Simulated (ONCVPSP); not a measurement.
**plutonium: ONCV pseudisation with LDA (Perdew-Wang 92), scalar-relativistic reference atom.**

ONCVPSP 4.0.1 input, shortened (lines: element, Z, core and valence counts, functional; n l f; lmax; l rc ep ncon nbas qcut; lloc lpopt rc5 dvloc0; l nproj debl; icmod fcfact rcfact), LDA (Perdew-Wang 92), scalar-relativistic:

```
  Pu 94.00   13    5  -001012      upf
    1    0    2.00
    2    0    2.00
    2    1    6.00
    3    0    2.00
    3    1    6.00
    3    2   10.00
    4    0    2.00
    4    1    6.00
    4    2   10.00
    4    3   14.00
    5    0    2.00
    5    1    6.00
    5    2   10.00
    5    3    6.00
    6    0    2.00
    6    1    6.00
    6    2    0.50
    7    0    1.50
    3
    0    2.60    0.00    4    7    5.90
    1    2.90    0.00    4    8    4.10
    2    4.00    0.00    3    7    4.20
    3    1.10    0.00    4    7   11.70
    3    5    1.10    0.00
    0    2    2.70
    1    2    0.50
    2    2    0.90
    3    0    1.70
    0    0.00    0.00
```

In the p channel the program set the typed energies aside and used -0.818, 0.250 Ha.

Task: Does the generator finish with these settings?

Result: Yes, a potential is produced and its reference levels are reproduced.

Task: Estimate the cutoffs (Ha) at which the residual kinetic energy of the hardest occupied pseudo-wave falls to 1 and 0.1 mHa per electron.

Result: 63 Ha and 128 Ha.

Task: What does a ghost test show?

Result: Ghosts flagged at negative energy: s at -310.7 eV, p at -99.8 eV; GHOST(+) flags only above 600 eV. A true bound ghost makes a file unfit for plane-wave use.

Task: Which valence shell sets the plane-wave cutoff?

Result: 5f: 63 Ha for 1 mHa per electron, against 10 Ha for 6s.

Its largest configuration-test error is -30 meV (5f7 6s2 6p6 6d0 7s0). 1 of 4 tests not solved or not reliable.

Run time: the ONCVPSP run behind this took 7.2 s (wall time) on one thread (processor not recorded).
